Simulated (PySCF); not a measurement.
PySCF input for B₃H₅N₃, SMILES [B]1NBNBN1 (connectivity only; charge and spin as stated), charge +1, multiplicity 1, PBE/def2-TZVP. Coordinates come from a B3LYP-D3(BJ)/def2-SVP optimisation. The spin state was assumed, not searched. The isomer is the one that the SMILES or the coordinates give; other isomers of the formula were not compared.

```python
import numpy as np
from pyscf import gto, scf, dft, lo
from pyscf.data import radii
from pyscf.prop.polarizability import rks as pol

mol = gto.M(
    atom='''
    B     0.00000000   -0.00000000    1.21115520
    N     0.00000000   -1.28479757    0.83223578
    B     0.00000000   -1.28088197   -0.66241516
    N     0.00000000    0.00000000   -1.28812961
    B     0.00000000    1.28088198   -0.66241516
    N     0.00000000    1.28479757    0.83223578
    H     0.00000000   -2.15560035    1.35595543
    H     0.00000000   -2.32726232   -1.23542499
    H     0.00000000    0.00000000   -2.30707899
    H     0.00000000    2.32726232   -1.23542498
    H     0.00000000    2.15560034    1.35595544
    ''',
    basis='def2-TZVP',
    charge=1,
    spin=0,
    symmetry=True,
    max_memory=1600,
    verbose=4,
)
mf = dft.RKS(mol, xc='pbe').density_fit(auxbasis='def2-universal-jkfit')
mf.grids.level = 3
mf.conv_tol = 1e-10
mf.max_cycle = 100
mf.kernel()
mf.analyze()

# [left out here: the lines that compute and print the populations, bond orders and multipoles]
```

It prints:

```
[...]
MO #178 (A2 #23), energy= 4.11851791178745 occ= 0
MO #179 (B1 #32), energy= 4.15506278409324 occ= 0
MO #180 (A1 #70), energy= 4.18607242657982 occ= 0
MO #181 (B2 #56), energy= 4.18879769585719 occ= 0
MO #182 (A2 #24), energy= 4.25031841749412 occ= 0
MO #183 (B2 #57), energy= 4.27878493289964 occ= 0
MO #184 (B1 #33), energy= 4.29338402470149 occ= 0
MO #185 (B2 #58), energy= 4.36367582217471 occ= 0
MO #186 (A1 #71), energy= 4.38237339465858 occ= 0
MO #187 (A2 #25), energy= 4.38721665766649 occ= 0
MO #188 (B1 #34), energy= 4.41174141386807 occ= 0
MO #189 (B1 #35), energy= 4.52498179794726 occ= 0
MO #190 (A2 #26), energy= 4.55837569740459 occ= 0
MO #191 (B1 #36), energy= 4.57765741411422 occ= 0
MO #192 (B1 #37), energy= 4.62565001816521 occ= 0
MO #193 (A1 #72), energy= 4.62615387262683 occ= 0
MO #194 (A2 #27), energy= 4.67865234434277 occ= 0
MO #195 (B2 #59), energy= 4.72990503287596 occ= 0
MO #196 (A1 #73), energy= 4.7370483204243 occ= 0
MO #197 (A1 #74), energy= 4.80245616707888 occ= 0
MO #198 (B2 #60), energy= 4.83183722827905 occ= 0
MO #199 (A2 #28), energy= 4.85721765622056 occ= 0
MO #200 (A1 #75), energy= 4.87212798851603 occ= 0
MO #201 (B2 #61), energy= 4.87493693267498 occ= 0
MO #202 (B2 #62), energy= 4.96254204072595 occ= 0
MO #203 (A1 #76), energy= 5.00238172201679 occ= 0
MO #204 (A1 #77), energy= 5.06625896026214 occ= 0
MO #205 (B2 #63), energy= 5.0917669628725 occ= 0
MO #206 (A1 #78), energy= 5.09863366134315 occ= 0
MO #207 (B2 #64), energy= 5.26672133798488 occ= 0
MO #208 (A1 #79), energy= 5.38906910795077 occ= 0
MO #209 (B2 #65), energy= 5.46297515860447 occ= 0
MO #210 (A1 #80), energy= 5.46298392615872 occ= 0
MO #211 (A1 #81), energy= 14.921075672322 occ= 0
MO #212 (A1 #82), energy= 14.9690419903086 occ= 0
MO #213 (B2 #66), energy= 14.97322735967 occ= 0
MO #214 (B2 #67), energy= 31.5992559675544 occ= 0
MO #215 (A1 #83), energy= 31.6121016352075 occ= 0
MO #216 (A1 #84), energy= 31.6964187073456 occ= 0
 ** Mulliken pop on meta-lowdin orthogonal AOs  **
 ** Mulliken pop  **
pop of  0 B 1s            1.99957
pop of  0 B 2s            0.72318
pop of  0 B 3s            0.00415
pop of  0 B 4s            0.00043
pop of  0 B 5s            0.00076
pop of  0 B 2px           0.63473
pop of  0 B 2py           0.78312
pop of  0 B 2pz           0.29524
pop of  0 B 3px           0.00630
pop of  0 B 3py           0.01254
pop of  0 B 3pz           0.00548
pop of  0 B 4px           0.00025
pop of  0 B 4py           0.00347
pop of  0 B 4pz           0.00039
pop of  0 B 3dxy          0.00499
pop of  0 B 3dyz          0.00156
pop of  0 B 3dz^2         0.00071
pop of  0 B 3dxz          0.00136
pop of  0 B 3dx2-y2       0.00156
pop of  0 B 4dxy          0.00003
pop of  0 B 4dyz          0.00060
pop of  0 B 4dz^2         0.00036
pop of  0 B 4dxz          0.00002
pop of  0 B 4dx2-y2       0.00042
pop of  0 B 4f-3          0.00176
pop of  0 B 4f-2          0.00000
pop of  0 B 4f-1          0.00044
pop of  0 B 4f+0          0.00005
pop of  0 B 4f+1          0.00009
pop of  0 B 4f+2          0.00037
pop of  0 B 4f+3          0.00055
pop of  1 N 1s            1.99989
pop of  1 N 2s            1.20409
pop of  1 N 3s            0.00235
pop of  1 N 4s            0.00102
pop of  1 N 5s            0.00003
pop of  1 N 2px           1.49073
pop of  1 N 2py           1.29672
pop of  1 N 2pz           1.29404
pop of  1 N 3px           0.00323
pop of  1 N 3py           0.00203
pop of  1 N 3pz           0.00191
pop of  1 N 4px           0.00032
pop of  1 N 4py           0.00080
pop of  1 N 4pz           0.00063
pop of  1 N 3dxy          0.00047
pop of  1 N 3dyz          0.00085
pop of  1 N 3dz^2         0.00071
pop of  1 N 3dxz          0.00010
pop of  1 N 3dx2-y2       0.00341
pop of  1 N 4dxy          0.00006
pop of  1 N 4dyz          0.00014
pop of  1 N 4dz^2         0.00012
pop of  1 N 4dxz          0.00004
pop of  1 N 4dx2-y2       0.00037
pop of  1 N 4f-3          0.00077
pop of  1 N 4f-2          0.00001
pop of  1 N 4f-1          0.00007
pop of  1 N 4f+0          0.00057
pop of  1 N 4f+1          0.00008
pop of  1 N 4f+2          0.00074
pop of  1 N 4f+3          0.00041
pop of  2 B 1s            1.99959
pop of  2 B 2s            0.81164
pop of  2 B 3s            0.00419
pop of  2 B 4s            0.00038
pop of  2 B 5s            0.00054
pop of  2 B 2px           0.44183
pop of  2 B 2py           0.88250
pop of  2 B 2pz           0.65739
pop of  2 B 3px           0.00245
pop of  2 B 3py           0.00846
pop of  2 B 3pz           0.00916
pop of  2 B 4px           0.00020
pop of  2 B 4py           0.00089
pop of  2 B 4pz           0.00153
pop of  2 B 3dxy          0.00253
pop of  2 B 3dyz          0.00075
pop of  2 B 3dz^2         0.00200
pop of  2 B 3dxz          0.00221
pop of  2 B 3dx2-y2       0.00181
pop of  2 B 4dxy          0.00002
pop of  2 B 4dyz          0.00080
pop of  2 B 4dz^2         0.00030
pop of  2 B 4dxz          0.00002
pop of  2 B 4dx2-y2       0.00032
pop of  2 B 4f-3          0.00081
pop of  2 B 4f-2          0.00003
pop of  2 B 4f-1          0.00014
pop of  2 B 4f+0          0.00026
pop of  2 B 4f+1          0.00010
pop of  2 B 4f+2          0.00060
pop of  2 B 4f+3          0.00019
pop of  3 N 1s            1.99989
pop of  3 N 2s            1.21312
pop of  3 N 3s            0.00157
pop of  3 N 4s            0.00091
pop of  3 N 5s            0.00002
pop of  3 N 2px           1.45592
pop of  3 N 2py           1.32543
pop of  3 N 2pz           1.28634
pop of  3 N 3px           0.00271
pop of  3 N 3py           0.00155
pop of  3 N 3pz           0.00171
pop of  3 N 4px           0.00019
pop of  3 N 4py           0.00042
pop of  3 N 4pz           0.00081
pop of  3 N 3dxy          0.00000
pop of  3 N 3dyz          0.00060
pop of  3 N 3dz^2         0.00106
pop of  3 N 3dxz          0.00022
pop of  3 N 3dx2-y2       0.00222
pop of  3 N 4dxy          0.00004
pop of  3 N 4dyz          0.00014
pop of  3 N 4dz^2         0.00018
pop of  3 N 4dxz          0.00003
pop of  3 N 4dx2-y2       0.00041
pop of  3 N 4f-3          0.00045
pop of  3 N 4f-2          0.00000
pop of  3 N 4f-1          0.00000
pop of  3 N 4f+0          0.00082
pop of  3 N 4f+1          0.00010
pop of  3 N 4f+2          0.00055
pop of  3 N 4f+3          0.00028
pop of  4 B 1s            1.99959
pop of  4 B 2s            0.81164
pop of  4 B 3s            0.00419
pop of  4 B 4s            0.00038
pop of  4 B 5s            0.00054
pop of  4 B 2px           0.44183
pop of  4 B 2py           0.88250
pop of  4 B 2pz           0.65739
pop of  4 B 3px           0.00245
pop of  4 B 3py           0.00846
pop of  4 B 3pz           0.00916
pop of  4 B 4px           0.00020
pop of  4 B 4py           0.00089
pop of  4 B 4pz           0.00153
pop of  4 B 3dxy          0.00253
pop of  4 B 3dyz          0.00075
pop of  4 B 3dz^2         0.00200
pop of  4 B 3dxz          0.00221
pop of  4 B 3dx2-y2       0.00181
pop of  4 B 4dxy          0.00002
pop of  4 B 4dyz          0.00080
pop of  4 B 4dz^2         0.00030
pop of  4 B 4dxz          0.00002
pop of  4 B 4dx2-y2       0.00032
pop of  4 B 4f-3          0.00081
pop of  4 B 4f-2          0.00003
pop of  4 B 4f-1          0.00014
pop of  4 B 4f+0          0.00026
pop of  4 B 4f+1          0.00010
pop of  4 B 4f+2          0.00060
pop of  4 B 4f+3          0.00019
pop of  5 N 1s            1.99989
pop of  5 N 2s            1.20409
pop of  5 N 3s            0.00235
pop of  5 N 4s            0.00102
pop of  5 N 5s            0.00003
pop of  5 N 2px           1.49073
pop of  5 N 2py           1.29672
pop of  5 N 2pz           1.29404
pop of  5 N 3px           0.00323
pop of  5 N 3py           0.00203
pop of  5 N 3pz           0.00191
pop of  5 N 4px           0.00032
pop of  5 N 4py           0.00080
pop of  5 N 4pz           0.00063
pop of  5 N 3dxy          0.00047
pop of  5 N 3dyz          0.00085
pop of  5 N 3dz^2         0.00071
pop of  5 N 3dxz          0.00010
pop of  5 N 3dx2-y2       0.00341
pop of  5 N 4dxy          0.00006
pop of  5 N 4dyz          0.00014
pop of  5 N 4dz^2         0.00012
pop of  5 N 4dxz          0.00004
pop of  5 N 4dx2-y2       0.00037
pop of  5 N 4f-3          0.00077
pop of  5 N 4f-2          0.00001
pop of  5 N 4f-1          0.00007
pop of  5 N 4f+0          0.00057
pop of  5 N 4f+1          0.00008
pop of  5 N 4f+2          0.00074
pop of  5 N 4f+3          0.00041
pop of  6 H 1s            0.66776
pop of  6 H 2s            0.00683
pop of  6 H 3s            0.00548
pop of  6 H 2px           0.00068
pop of  6 H 2py           0.00049
pop of  6 H 2pz           0.00017
pop of  7 H 1s            0.92494
pop of  7 H 2s            0.00644
pop of  7 H 3s            0.00196
pop of  7 H 2px           0.00001
pop of  7 H 2py           0.00093
pop of  7 H 2pz           0.00038
pop of  8 H 1s            0.69289
pop of  8 H 2s            0.00597
pop of  8 H 3s            0.00478
pop of  8 H 2px           0.00075
pop of  8 H 2py           0.00002
pop of  8 H 2pz           0.00060
pop of  9 H 1s            0.92494
pop of  9 H 2s            0.00644
pop of  9 H 3s            0.00196
pop of  9 H 2px           0.00001
pop of  9 H 2py           0.00093
pop of  9 H 2pz           0.00038
pop of  10 H 1s           0.66776
pop of  10 H 2s           0.00683
pop of  10 H 3s           0.00548
pop of  10 H 2px          0.00068
pop of  10 H 2py          0.00049
pop of  10 H 2pz          0.00017
 [note: PySCF takes these on meta-Lowdin orbitals]
 ** Mulliken atomic charges  **
charge of    0B =      0.51550
charge of    1N =     -0.30670
charge of    2B =      0.16637
charge of    3N =     -0.29770
charge of    4B =      0.16637
charge of    5N =     -0.30670
charge of    6H =      0.31859
charge of    7H =      0.06534
charge of    8H =      0.29500
charge of    9H =      0.06534
charge of   10H =      0.31859

WARN: System has nonzero charge 1; the dipole moment is origin-dependent.
Location of origin: [0. 0. 0.]

Dipole moment(X, Y, Z, Debye):  0.00000, -0.00000,  2.43667
Mulliken charges [ 0.1514 -0.1099  0.0805 -0.1466  0.0805 -0.1099  0.2936  0.1001  0.2667
  0.1001  0.2936] spin [0. 0. 0. 0. 0. 0. 0. 0. 0. 0. 0.]
lowdin charges [-0.2562  0.3657 -0.3783  0.3129 -0.3783  0.3657  0.258   0.098   0.2565
  0.098   0.258 ] spin [0. 0. 0. 0. 0. 0. 0. 0. 0. 0. 0.]
meta_lowdin charges [ 0.5155 -0.3067  0.1664 -0.2977  0.1664 -0.3067  0.3186  0.0653  0.295
  0.0653  0.3186] spin [0. 0. 0. 0. 0. 0. 0. 0. 0. 0. 0.]
IAO charges [ 0.6284 -0.4373  0.2468 -0.4216  0.2468 -0.4373  0.3546  0.067   0.3311
  0.067   0.3546] spin [0. 0. 0. 0. 0. 0. 0. 0. 0. 0. 0.]
bond order B1-N2: Mayer 1.552, Wiberg (Lowdin) 1.794
bond order B1-B3: Mayer 0.126, Wiberg (Lowdin) 0.433
bond order N2-B3: Mayer 0.988, Wiberg (Lowdin) 1.267
bond order B1-N4: Mayer 0.017, Wiberg (Lowdin) 0.131
bond order B3-N4: Mayer 1.295, Wiberg (Lowdin) 1.532
bond order B1-B5: Mayer 0.126, Wiberg (Lowdin) 0.433
bond order B3-B5: Mayer 0.075, Wiberg (Lowdin) 0.332
bond order N4-B5: Mayer 1.295, Wiberg (Lowdin) 1.532
bond order B1-N6: Mayer 1.552, Wiberg (Lowdin) 1.794
bond order N2-N6: Mayer 0.043, Wiberg (Lowdin) 0.115
bond order B5-N6: Mayer 0.988, Wiberg (Lowdin) 1.267
bond order B1-H7: Mayer 0.025, Wiberg (Lowdin) 0.124
bond order N2-H7: Mayer 0.881, Wiberg (Lowdin) 0.782
bond order B3-H8: Mayer 0.949, Wiberg (Lowdin) 0.859
bond order B3-H9: Mayer 0.014, Wiberg (Lowdin) 0.120
bond order N4-H9: Mayer 0.892, Wiberg (Lowdin) 0.763
bond order B5-H9: Mayer 0.014, Wiberg (Lowdin) 0.120
bond order B5-H10: Mayer 0.949, Wiberg (Lowdin) 0.859
bond order B1-H11: Mayer 0.025, Wiberg (Lowdin) 0.124
bond order N6-H11: Mayer 0.881, Wiberg (Lowdin) 0.782
dipole / D [ 0.     -0.      2.4367] traceless quadrupole (Buckingham) / D A [[-15.3543   0.       0.    ]
 [  0.       6.6771   0.    ]
 [  0.       0.       8.6772]]
ESP charges [ 0.9787 -0.811   0.5493 -0.7044  0.5493 -0.811   0.4708 -0.0408  0.3894
 -0.0408  0.4708]
Isotropic polarizability 53.6367444746
Polarizability anisotropy 29.3072927808
```

The calculation finished and met its thresholds.

Cost: about 100 core-seconds (a rough figure).
